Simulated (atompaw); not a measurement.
## Scattering properties, PAW (atompaw) potential for Ta

atompaw 4.2.0.5 input, output lines left out:

```
Ta 73
GGA-PBE scalarrelativistic loggrid 2001 logderivrange -7 5 301
6 6 5 4 0 0
6 1 0
5 2 3
0 0 0
c
c
c
c
v
v
c
c
c
v
v
c
c
v
c
3
2.20 1.85 2.00 1.35
n
n
y
3.25
n
y
0.45
n
custom polynom2 7 10 vanderbiltortho besselshape
4 0 vpsmatchnc
1.50
2.20
1.60
2.20
2.20
2.20
2.20
```

The phase is arctan(r·u′/u) with u = r·R(r), unwrapped; energies in Ry, scanned from -7 to 5 Ry. A pole is an energy at which the radial function vanishes at the test radius. The pseudo phase is shifted by a multiple of π to meet the all-electron one at the reference energy, and phase errors are pseudo minus all-electron; the curves can meet again beyond the range given. Levels narrower than the energy grid can be missing from the lists of poles.

Question: For each channel, where are the poles, and over which energies does the pseudopotential scatter like the atom?

Answer:

| channel | radius (bohr) | reference energy (Ry) | poles, all-electron | poles, pseudo | unbroken range about the reference energy with phases within 0.05 rad | phase error 1 Ry above the reference energy (rad) |
| --- | --- | --- | --- | --- | --- | --- |
| s | 2.20 | -0.40 | -5.22 | -5.22, 2.07 | below 0.5 | -0.067 |
| p | 2.20 | -0.10 | -2.49 | -2.49, 3.72 | below 1.3 | -0.011 |
| d | 2.20 | -0.26 | 1.22 | 1.22 | the whole range | -0.000 |
| f | 2.20 | 0.45 | -1.78 | 3.49 | -1.6 to 1.5 | -0.041 |

Phases in the s channel:

```json
{"E (Ry)": "-7.00", "all-electron": "1.351", "pseudo": "1.348"}
{"E (Ry)": "-6.76", "all-electron": "1.340", "pseudo": "1.337"}
{"E (Ry)": "-6.52", "all-electron": "1.325", "pseudo": "1.322"}
{"E (Ry)": "-6.28", "all-electron": "1.303", "pseudo": "1.300"}
{"E (Ry)": "-6.04", "all-electron": "1.265", "pseudo": "1.261"}
{"E (Ry)": "-5.80", "all-electron": "1.175", "pseudo": "1.170"}
{"E (Ry)": "-5.56", "all-electron": "0.607", "pseudo": "0.594"}
{"E (Ry)": "-5.32", "all-electron": "-1.452", "pseudo": "-1.452"}
{"E (Ry)": "-5.08", "all-electron": "-1.643", "pseudo": "-1.644"}
{"E (Ry)": "-4.84", "all-electron": "-1.701", "pseudo": "-1.703"}
{"E (Ry)": "-4.60", "all-electron": "-1.732", "pseudo": "-1.734"}
{"E (Ry)": "-4.36", "all-electron": "-1.754", "pseudo": "-1.756"}
{"E (Ry)": "-4.12", "all-electron": "-1.770", "pseudo": "-1.773"}
{"E (Ry)": "-3.88", "all-electron": "-1.786", "pseudo": "-1.788"}
{"E (Ry)": "-3.64", "all-electron": "-1.800", "pseudo": "-1.803"}
{"E (Ry)": "-3.40", "all-electron": "-1.814", "pseudo": "-1.817"}
{"E (Ry)": "-3.16", "all-electron": "-1.829", "pseudo": "-1.832"}
{"E (Ry)": "-2.92", "all-electron": "-1.844", "pseudo": "-1.848"}
{"E (Ry)": "-2.68", "all-electron": "-1.861", "pseudo": "-1.865"}
{"E (Ry)": "-2.44", "all-electron": "-1.880", "pseudo": "-1.884"}
{"E (Ry)": "-2.20", "all-electron": "-1.901", "pseudo": "-1.905"}
{"E (Ry)": "-1.96", "all-electron": "-1.926", "pseudo": "-1.929"}
{"E (Ry)": "-1.72", "all-electron": "-1.955", "pseudo": "-1.958"}
{"E (Ry)": "-1.48", "all-electron": "-1.989", "pseudo": "-1.992"}
{"E (Ry)": "-1.24", "all-electron": "-2.030", "pseudo": "-2.033"}
{"E (Ry)": "-1.00", "all-electron": "-2.082", "pseudo": "-2.084"}
{"E (Ry)": "-0.76", "all-electron": "-2.149", "pseudo": "-2.150"}
{"E (Ry)": "-0.52", "all-electron": "-2.236", "pseudo": "-2.236"}
{"E (Ry)": "-0.28", "all-electron": "-2.355", "pseudo": "-2.355"}
{"E (Ry)": "-0.04", "all-electron": "-2.520", "pseudo": "-2.523"}
{"E (Ry)": "0.20", "all-electron": "-2.750", "pseudo": "-2.764"}
{"E (Ry)": "0.44", "all-electron": "-3.052", "pseudo": "-3.094"}
{"E (Ry)": "0.68", "all-electron": "-3.393", "pseudo": "-3.474"}
{"E (Ry)": "0.92", "all-electron": "-3.704", "pseudo": "-3.821"}
{"E (Ry)": "1.16", "all-electron": "-3.944", "pseudo": "-4.086"}
{"E (Ry)": "1.40", "all-electron": "-4.117", "pseudo": "-4.283"}
{"E (Ry)": "1.64", "all-electron": "-4.242", "pseudo": "-4.438"}
{"E (Ry)": "1.88", "all-electron": "-4.333", "pseudo": "-4.582"}
{"E (Ry)": "2.12", "all-electron": "-4.402", "pseudo": "-4.757"}
{"E (Ry)": "2.36", "all-electron": "-4.456", "pseudo": "-5.090"}
{"E (Ry)": "2.60", "all-electron": "-4.499", "pseudo": "-6.115"}
{"E (Ry)": "2.84", "all-electron": "-4.534", "pseudo": "-7.081"}
{"E (Ry)": "3.08", "all-electron": "-4.563", "pseudo": "-7.374"}
{"E (Ry)": "3.32", "all-electron": "-4.588", "pseudo": "-7.502"}
{"E (Ry)": "3.56", "all-electron": "-4.610", "pseudo": "-7.577"}
{"E (Ry)": "3.80", "all-electron": "-4.629", "pseudo": "-7.627"}
{"E (Ry)": "4.04", "all-electron": "-4.646", "pseudo": "-7.665"}
{"E (Ry)": "4.28", "all-electron": "-4.662", "pseudo": "-7.695"}
{"E (Ry)": "4.52", "all-electron": "-4.676", "pseudo": "-7.719"}
{"E (Ry)": "4.76", "all-electron": "-4.689", "pseudo": "-7.740"}
{"E (Ry)": "5.00", "all-electron": "-4.701", "pseudo": "-7.758"}
```

Cost: the atompaw run behind this needed 13 s (wall time) on one thread (processor not recorded).
